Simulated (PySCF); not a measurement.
Level of theory: PySCF with ωB97X-D3(BJ)/def2-TZVP // B3LYP-D3(BJ)/def2-TZVP.

```python
import json, numpy as np
from pyscf import gto, dft
from fastk import lowrank_exchange
atoms = """
B     -0.227197     0.426011     0.000000
Cl     1.397820    -0.128038    -0.000004
H     -1.170624    -0.297973     0.000004
"""
def scf(charge, spin, dm0=None):
    mol = gto.M(atom=atoms, basis='def2-tzvp', ecp={}, charge=charge, spin=spin, verbose=4, max_memory=3780)
    mf = dft.KS(mol, xc='wb97x-d3bj').density_fit(auxbasis="def2-universal-jkfit")
    mf.grids.level = 3
    mf.conv_tol = 1e-8
    mf.max_cycle = 60
    mf.kernel(dm0)
    if not mf.converged:
        mf = mf.newton().run(mf.mo_coeff, mf.mo_occ).undo_soscf()
    return mf
mf = scf(0, 1)
lowrank_exchange(mf)  # same exchange matrices as the stock routine, built faster for response steps
mo, _, stable, _ = mf.stability(return_status=True)
if not stable:
    mf.kernel(mf.make_rdm1(mo, mf.mo_occ))
e, occ = np.ravel(mf.mo_energy), np.ravel(mf.mo_occ)
ev = 27.211386245988
occupied, empty = np.sort(e[occ > 0]) * ev, np.sort(e[occ == 0]) * ev
print("highest occupied levels (eV):", np.round(occupied[-6:], 3))
print("lowest empty levels (eV):", np.round(empty[:6], 3))
res = dict(converged=bool(mf.converged), energy=mf.e_tot, dispersion=float(mf.get_dispersion()) if mf.do_disp() else 0.0, nlc=bool(mf.do_nlc()), nao=mf.mol.nao, cycles=mf.cycles,
           occupied=occupied[-8:].tolist(), empty=empty[:8].tolist(), dipole=mf.dip_moment().tolist(), s2=float(mf.spin_square()[0]),
           mulliken=mf.mulliken_pop(verbose=3)[1].tolist(), meta_lowdin=mf.mulliken_meta(verbose=3)[1].tolist())
res["spin_pop"] = mf.mulliken_spin_pop(verbose=3)[1].tolist()
json.dump(res, open("result.json", "w"))
```

Output (fastk is a local helper that only speeds up exchange builds; the second block of atomic charges is the meta-Löwdin one):

```
nuclear repulsion = 31.9186344639856
number of shells = 28
number of NR pGTOs = 117
number of NR cGTOs = 74
basis = def2-tzvp
ecp = {}

******** <class 'pyscf.df.df_jk.DFUKS'> ********
method = DFUKS
initial guess = minao
damping factor = 0
level_shift factor = 0
DIIS = <class 'pyscf.scf.diis.CDIIS'>
diis_start_cycle = 1
diis_space = 8
diis_damp = 0
SCF conv_tol = 1e-08
SCF conv_tol_grad = None
SCF max_cycles = 60
direct_scf = False
number electrons alpha = 12  beta = 11
XC library pyscf.dft.libxc version 7.1.2
    S. Lehtola, C. Steigemann, M. J. T. Oliveira, and M. A. L. Marques,  SoftwareX 7, 1–5 (2018)
XC functionals = wb97x-d3bj
    N. Mardirossian and M. Head-Gordon,  Phys. Chem. Chem. Phys. 16, 9904–9924 (2014)
radial grids:
    Treutler-Ahlrichs [JCP 102, 346 (1995); DOI:10.1063/1.469408] (M4) radial grids

becke partition: Becke, JCP 88, 2547 (1988); DOI:10.1063/1.454033
grids dens level: 3
symmetrized grids: False
small_rho_cutoff = 0
tot grids = 42736
******** <class 'pyscf.df.df.DF'> ********
auxbasis = def2-universal-jkfit
Create RSH-DF object <pyscf.df.df.DF object at 0xbc3bc22e1d0> for omega=0.3
******** <class 'pyscf.df.df.DF'> ********
auxbasis = auxmol.basis = def2-universal-jkfit
Calc dispersion correction with DFTD3.
Parameters: xc=wb97x, version=d3bj, atm=False
init E= -485.705469379058
  alpha nocc = 12  HOMO = -0.116815321882765  LUMO = -0.0347997011179118
  beta  nocc = 11  HOMO = -0.438102920852781  LUMO = -0.116815321882765

WARN: HOMO -0.116815321882765 >= LUMO -0.116815321882765

cycle= 1 E= -485.608619304567  delta_E= 0.0969  |g|= 0.174  |ddm|= 1.02
  alpha nocc = 12  HOMO = -0.32996623601262  LUMO = -0.0113718747454357
  beta  nocc = 11  HOMO = -0.4452877625039  LUMO = -0.0386914637452911
  HOMO = -0.329966236013  LUMO = -0.0386914637453  gap/eV = 7.92599
cycle= 2 E= -485.626777312974  delta_E= -0.0182  |g|= 0.132  |ddm|= 0.338
  alpha nocc = 12  HOMO = -0.3090980050263  LUMO = 0.0180464174812363
  beta  nocc = 11  HOMO = -0.461177525380444  LUMO = -0.00609315006439914
  HOMO = -0.309098005026  LUMO = -0.0060931500644  gap/eV = 8.24518
cycle= 3 E= -485.636484585342  delta_E= -0.00971  |g|= 0.0234  |ddm|= 0.099
  alpha nocc = 12  HOMO = -0.309234528725764  LUMO = 0.0235224733588499
  beta  nocc = 11  HOMO = -0.45638400673705  LUMO = 0.000547274485833693
  HOMO = -0.309234528726  LUMO = 0.000547274485834  gap/eV = 8.42959
cycle= 4 E= -485.637290860178  delta_E= -0.000806  |g|= 0.00903  |ddm|= 0.0577
  alpha nocc = 12  HOMO = -0.311980891021204  LUMO = 0.0230967314872863
  beta  nocc = 11  HOMO = -0.456593585260153  LUMO = 0.000604697490517415
  HOMO = -0.311980891021  LUMO = 0.000604697490517  gap/eV = 8.50589
cycle= 5 E= -485.637466255964  delta_E= -0.000175  |g|= 0.00293  |ddm|= 0.0321
  alpha nocc = 12  HOMO = -0.312284839450179  LUMO = 0.0231098603180554
  beta  nocc = 11  HOMO = -0.456132102183046  LUMO = 0.000449114842171107
  HOMO = -0.31228483945  LUMO = 0.000449114842171  gap/eV = 8.50992
cycle= 6 E= -485.63748746983  delta_E= -2.12e-05  |g|= 0.00109  |ddm|= 0.0103
  alpha nocc = 12  HOMO = -0.312354813771123  LUMO = 0.0231880207769207
  beta  nocc = 11  HOMO = -0.456341747055072  LUMO = 0.000520238716001473
  HOMO = -0.312354813771  LUMO = 0.000520238716001  gap/eV = 8.51376
cycle= 7 E= -485.637490082015  delta_E= -2.61e-06  |g|= 0.000283  |ddm|= 0.00349
  alpha nocc = 12  HOMO = -0.312322307599356  LUMO = 0.0232737987408938
  beta  nocc = 11  HOMO = -0.456277738385558  LUMO = 0.000609491972817939
  HOMO = -0.312322307599  LUMO = 0.000609491972818  gap/eV = 8.51531
cycle= 8 E= -485.637490232394  delta_E= -1.5e-07  |g|= 7.26e-05  |ddm|= 0.000692
  alpha nocc = 12  HOMO = -0.312327061873496  LUMO = 0.0232633799414157
  beta  nocc = 11  HOMO = -0.456298708509637  LUMO = 0.000593829523831859
  HOMO = -0.312327061873  LUMO = 0.000593829523832  gap/eV = 8.51501
cycle= 9 E= -485.637490243491  delta_E= -1.11e-08  |g|= 1.91e-05  |ddm|= 0.000189
  alpha nocc = 12  HOMO = -0.312324952231958  LUMO = 0.0232651056255482
  beta  nocc = 11  HOMO = -0.456298696774126  LUMO = 0.000594658809637782
  HOMO = -0.312324952232  LUMO = 0.000594658809638  gap/eV = 8.51498
cycle= 10 E= -485.637490244345  delta_E= -8.54e-10  |g|= 7.67e-06  |ddm|= 4.68e-05
  alpha nocc = 12  HOMO = -0.312326151902308  LUMO = 0.0232646399133087
  beta  nocc = 11  HOMO = -0.456299483304018  LUMO = 0.000593582524351398
  HOMO = -0.312326151902  LUMO = 0.000593582524351  gap/eV = 8.51498
Extra cycle  E= -485.637490244453  delta_E= -1.08e-10  |g|= 4.07e-06  |ddm|= 1.11e-05
converged SCF energy = -485.637490244453  <S^2> = 0.75196925  2S+1 = 2.0019683
uhf_internal: lowest eigs of H = [0.12314594 0.4243739  0.43877002]
<class 'pyscf.df.df_jk.DFUKS'> wavefunction is stable in the internal stability analysis
highest occupied levels (eV): [-14.13  -13.016 -12.975 -12.948 -12.417  -8.499]
lowest empty levels (eV): [0.016 0.216 0.633 3.469 3.561 3.788]
Calc dispersion correction with DFTD3.
Parameters: xc=wb97x, version=d3bj, atm=False
Dipole moment(X, Y, Z, Debye): -0.21056, -0.49235,  0.00000
 ** Mulliken atomic charges   ( Nelec_alpha | Nelec_beta ) **
charge of  0B =      0.01774  (     2.93805      2.04421 )
charge of  1Cl =     -0.07169  (     8.56875      8.50295 )
charge of  2H =      0.05395  (     0.49321      0.45284 )
 ** Mulliken pop alpha/beta on meta-lowdin orthogonal AOs **
 ** Mulliken atomic charges   ( Nelec_alpha | Nelec_beta ) **
charge of  0B =     -0.04062  (     2.97316      2.06747 )
charge of  1Cl =      0.01073  (     8.52966      8.45961 )
charge of  2H =      0.02990  (     0.49718      0.47292 )
 ** Mulliken Spin Density (per atom)  **
spin density of  0 B =      0.89384
spin density of  1 Cl =      0.06580
spin density of  2 H =      0.04036
```

Cost: around 30 core-seconds (rough).
